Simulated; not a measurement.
Reactions of CH$_{5}$B$_{2}$N (`BBC=N`).

Isolated molecules relaxed with PBE0-D4/def2-TZVP; ΔE leaves out vibrations. CCSD(T)/CBS is the MP2 limit (def2-TZVPP, def2-QZVPP) plus CCSD(T) − MP2 in def2-TZVPP, frozen cores. This one scheme is used for every species. DFT in def2-TZVPP. One conformer a species, not always the lowest.

```
                                      reaction  PBE0-D4 (kcal/mol)  B2PLYP (kcal/mol)  ωB97M-V (kcal/mol)  CCSD(T)/CBS(def2) (kcal/mol)
                 `BBC=N` + H₂O → `BBO` + `C=N`               -27.7              -30.4               -30.0                         -28.8
                   `BBC=N` + H₂ → `C=N` + `BB`                -3.6               -5.3                -5.0                          -4.6
                             `BBC=N` → `BC=NB`               -31.0              -32.6               -31.4                         -30.7
`BBC=N` + `[OH][AlH2]` → `BB[O][AlH2]` + `C=N`               -27.0              -29.5               -28.9                         -28.8
                            `BBC=N` → `NB1BC1`               -37.6              -32.8               -36.4                         -34.4
           `BBC=N` + `CBF` → `CB(F)BC=N` + BH₃                 7.1                6.4                 6.3                           5.6
                 `BBC=N` + NH₃ → `BBN` + `C=N`               -29.0              -30.5               -30.5                         -29.7
                 `BBC=N` + NH₃ → `N=CBN` + BH₃               -32.7              -35.9               -35.7                         -35.3
           `BBC=N` + SiH₄ → `N=CB[SiH3]` + BH₃                 6.8                6.1                 6.2                           4.9
                 `BBC=N` + H₂O → `N=CBO` + BH₃               -35.7              -39.7               -39.7                         -38.5
```

Largest T1 diagnostic: 0.017, for `BC=NB`.

Wall-clock times of runs on species here (2 to 12 atoms): PBE0-D4/def2-TZVPP single point (19 runs), 0.05 to 5.5 s each on 2 to 4 threads; wB97M-V/def2-TZVPP single point (19 runs), 0.15 to 24 s each on 2 to 4 threads; PBE0-D4/def2-TZVP relaxation (19 runs), 0.15 s to 2.4 min each on 2 to 4 threads; PBE0-D4/def2-TZVP vibrational analysis (18 runs), 0.15 s to 4 min each on 2 threads. They ran on various AMD EPYC and Arm Neoverse processors (where recorded). Some hosts were shared with other jobs. The program was a development build.
